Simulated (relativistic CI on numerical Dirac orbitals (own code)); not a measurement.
# Electric-dipole lines of Fl⁸⁷⁺

Method of calculation: Dirac-Coulomb-Breit CI, separate exchange-only KLI orbitals for each configuration, model QED (radiative potential, 1s self-energy scaled to tabulated hydrogen-like ionisation energies up to Z = 110 and extrapolated), unscaled Slater integrals (own radial code, finite nucleus).

CI space (outside the closed core [Ne]): 3s2 3p6 3d9, 3s2 3p5 3d10, 3s 3p6 3d10, 3s2 3p6 3d8 4s, 3s2 3p6 3d8 4p, 3s2 3p6 3d8 4d, 3s2 3p4 3d10 4s, 3s2 3p5 3d9 4s, 3s2 3p6 3d8 4f, 3s2 3p6 3d7 4s2, 3s2 3p4 3d10 4p, 3s2 3p6 3d7 4s 4p, 3s2 3p5 3d9 4p, 3s2 3p4 3d10 4d, 3s2 3p6 3d7 4s 4d, 3s2 3p6 3d8 5s, 3s2 3p6 3d7 4p2, 3s2 3p5 3d8 4s2, 3s2 3p5 3d9 4d, 3s 3p5 3d10 4s, 3s2 3p6 3d8 5p, 3s2 3p5 3d9 4f, 3s2 3p6 3d7 4p 4d, 3s2 3p5 3d8 4s 4p, 3s2 3p6 3d8 5d, 3s 3p6 3d9 4s, 3s 3p5 3d10 4p, 3s2 3p6 3d8 5f, 3s2 3p6 3d8 5g, 3s2 3p6 3d7 4d2, 3s2 3p5 3d8 4s 4d, 3s 3p5 3d10 4d, 3s2 3p5 3d8 4p2, 3s2 3p4 3d9 4s2, 3s2 3p6 3d8 6s, 3s 3p6 3d9 4p. Levels of other configurations are missing.

```
λ vac (Å)                        Lower                         Upper   A (s⁻¹)  E lower (eV)  E upper (eV)
   1.7335       3s2 3p6 3d9 2D_5/2 [1]  3s2 3p5 3d9 4d 2F°_7/2 [284]  4.24e+14          0.00       7152.27
   1.7340       3s2 3p6 3d9 2D_5/2 [1]  3s2 3p5 3d9 4d 2D°_5/2 [283]  4.78e+14          0.00       7150.03
   1.7364       3s2 3p6 3d9 2D_3/2 [2]  3s2 3p5 3d9 4d 2D°_3/2 [376]  7.86e+14        517.75       7658.04
   1.7369       3s2 3p6 3d9 2D_3/2 [2]  3s2 3p5 3d9 4d 2F°_5/2 [375]  6.81e+14        517.75       7656.20
   1.7414       3s2 3p6 3d9 2D_5/2 [1]  3s2 3p5 3d9 4d 2F°_7/2 [275]  3.14e+14          0.00       7119.79
   1.7460       3s2 3p6 3d9 2D_5/2 [1]  3s2 3p5 3d9 4d 2D°_5/2 [270]  4.54e+14          0.00       7100.86
   1.8288       3s2 3p6 3d9 2D_3/2 [2]  3s2 3p6 3d8 4f 2F°_5/2 [306]  1.13e+15        517.75       7297.18
   1.8324       3s2 3p6 3d9 2D_5/2 [1]  3s2 3p6 3d8 4f 2D°_5/2 [218]  2.42e+15          0.00       6766.30
   1.8331       3s2 3p6 3d9 2D_5/2 [1]  3s2 3p6 3d8 4f 2F°_7/2 [217]  2.48e+15          0.00       6763.63
   1.8342       3s2 3p6 3d9 2D_5/2 [1]  3s2 3p6 3d8 4f 2P°_3/2 [216]  2.39e+15          0.00       6759.46
   1.8352       3s2 3p6 3d9 2D_3/2 [2]  3s2 3p6 3d8 4f 2D°_3/2 [305]  1.92e+15        517.75       7273.72
   1.8354       3s2 3p6 3d9 2D_3/2 [2]  3s2 3p6 3d8 4f 2F°_5/2 [304]  1.35e+15        517.75       7272.99
   1.9592       3s2 3p6 3d9 2D_5/2 [1]  3s2 3p6 3d8 4f 2F°_7/2 [153]  1.18e+15          0.00       6328.26
   1.9593       3s2 3p6 3d9 2D_3/2 [2]  3s2 3p6 3d8 4f 2P°_1/2 [247]  2.97e+15        517.75       6845.59
   1.9597       3s2 3p6 3d9 2D_3/2 [2]  3s2 3p6 3d8 4f 2D°_3/2 [246]  2.65e+15        517.75       6844.46
   1.9605       3s2 3p6 3d9 2D_3/2 [2]  3s2 3p6 3d8 4f 2F°_5/2 [245]  2.43e+15        517.75       6841.94
   1.9632     3s2 3p5 3d10 2P°_3/2 [3]   3s2 3p5 3d9 4f 2D_5/2 [367]  2.12e+15       1213.03       7528.38
   1.9644       3s2 3p6 3d9 2D_5/2 [1]  3s2 3p6 3d8 4f 2F°_7/2 [151]  1.23e+15          0.00       6311.64
   1.9645       3s2 3p6 3d9 2D_5/2 [1]  3s2 3p6 3d8 4f 2D°_5/2 [150]  2.07e+15          0.00       6311.13
   1.9654     3s2 3p5 3d10 2P°_3/2 [3]   3s2 3p5 3d9 4f 2P_3/2 [366]  2.13e+15       1213.03       7521.42
   1.9700     3s2 3p5 3d10 2P°_3/2 [3]   3s2 3p5 3d9 4f 2P_1/2 [361]  2.11e+15       1213.03       7506.58
   1.9713       3s2 3p6 3d9 2D_5/2 [1]  3s2 3p6 3d8 4f 2D°_3/2 [149]  5.53e+14          0.00       6289.48
   1.9723       3s2 3p6 3d9 2D_5/2 [1]  3s2 3p6 3d8 4f 2P°_3/2 [148]  7.47e+14          0.00       6286.20
   2.3203       3s2 3p6 3d9 2D_5/2 [1]   3s2 3p5 3d9 4s 2D°_5/2 [40]  2.50e+14          0.00       5343.46
   2.3224       3s2 3p6 3d9 2D_3/2 [2]   3s2 3p5 3d9 4s 2F°_5/2 [77]  2.94e+14        517.75       5856.36
   2.3296     3s2 3p5 3d10 2P°_3/2 [3]  3s2 3p4 3d10 4s 2P_3/2 [179]  4.46e+14       1213.03       6535.27
   2.3375       3s2 3p6 3d9 2D_5/2 [1]   3s2 3p5 3d9 4s 2F°_7/2 [36]  2.28e+14          0.00       5304.21
   8.8221  3s2 3p6 3d8 4p 4D°_7/2 [10]    3s2 3p6 3d8 4d 4F_7/2 [65]  2.84e+13       4321.11       5726.50
   8.8301  3s2 3p6 3d8 4p 2G°_9/2 [11]    3s2 3p6 3d8 4d 2G_9/2 [66]  2.41e+13       4323.10       5727.21
   8.8335  3s2 3p6 3d8 4p 4D°_7/2 [10]    3s2 3p6 3d8 4d 4P_5/2 [64]  4.54e+13       4321.11       5724.67
   8.8371  3s2 3p6 3d8 4p 2F°_5/2 [13]    3s2 3p6 3d8 4d 2G_7/2 [69]  3.55e+13       4339.71       5742.71
   8.8622  3s2 3p6 3d8 4p 4G°_7/2 [24]   3s2 3p6 3d8 4d 4H_9/2 [124]  3.73e+13       4838.54       6237.55
   8.8735  3s2 3p6 3d8 4p 2G°_9/2 [11]   3s2 3p6 3d8 4d 2H_11/2 [63]  3.74e+13       4323.10       5720.33
   8.8875  3s2 3p6 3d8 4p 2H°_9/2 [28]  3s2 3p6 3d8 4d 2I_11/2 [132]  3.73e+13       4860.50       6255.54
   9.3007    3s2 3p6 3d8 4s 2F_7/2 [5]   3s2 3p6 3d8 4p 2D°_5/2 [49]  4.29e+13       4122.42       5455.48
   9.3046    3s2 3p6 3d8 4s 4F_9/2 [4]   3s2 3p6 3d8 4p 4F°_9/2 [47]  2.20e+13       4116.03       5448.54
   9.3201    3s2 3p6 3d8 4s 2F_7/2 [5]   3s2 3p6 3d8 4p 2F°_7/2 [48]  2.31e+13       4122.42       5452.71
   9.3215    3s2 3p6 3d8 4s 2D_5/2 [6]   3s2 3p6 3d8 4p 2F°_7/2 [51]  2.89e+13       4134.54       5464.63
   9.3237    3s2 3p6 3d8 4s 2S_1/2 [8]   3s2 3p6 3d8 4p 2P°_3/2 [56]  3.62e+13       4174.66       5504.44
   9.3494    3s2 3p6 3d8 4s 2F_7/2 [5]   3s2 3p6 3d8 4p 4F°_9/2 [47]  1.38e+13       4122.42       5448.54
   9.3497   3s2 3p6 3d8 4s 4P_5/2 [17]   3s2 3p6 3d8 4p 4D°_7/2 [95]  3.06e+13       4652.11       5978.19
   9.3554   3s2 3p6 3d8 4s 4F_7/2 [15]   3s2 3p6 3d8 4p 4G°_9/2 [89]  3.36e+13       4634.53       5959.80
   9.3603    3s2 3p6 3d8 4s 4F_9/2 [4]  3s2 3p6 3d8 4p 4G°_11/2 [46]  3.35e+13       4116.03       5440.60
   9.3784   3s2 3p6 3d8 4s 2G_9/2 [19]  3s2 3p6 3d8 4p 2H°_11/2 [96]  3.34e+13       4657.48       5979.50
   10.137    3s2 3p6 3d8 4s 4F_9/2 [4]   3s2 3p5 3d9 4s 4D°_7/2 [39]  1.16e+13       4116.03       5339.17
```

Terms are leading LS components. Brackets give the number of a level in order of energy, since labels repeat. The list gives strong lines, with weight on those to low levels, without lines whose two gauges differ by over a factor of 2.5, among the lowest 400 of 5319 levels, so that lines to higher ones, which can be the strongest, are missing. Levels whose partners in the same complex of configurations lie outside the list can be far off, and so can their lines. Rates are taken at the computed energies, electric ones in the length gauge.

At this charge energies of transitions that change n are usually good to better than 1 %, and those within a shell (Δn = 0) to a few per cent.

(1) From the table, what is the radiative lifetime of 3s2 3p6 3d8 4p 4F°_9/2?

Results:

(1) The listed rates from this level add up to about 3.58e+13 s⁻¹, 100 % of its decay; with all channels τ = 2.79e-14 s.

LS names give the leading component of a level, which can be under half, so a name can repeat, a term be missing and a line seem to break the LS rules.

The calculation behind this took 3.9 s (wall time) on one thread (processor not recorded).
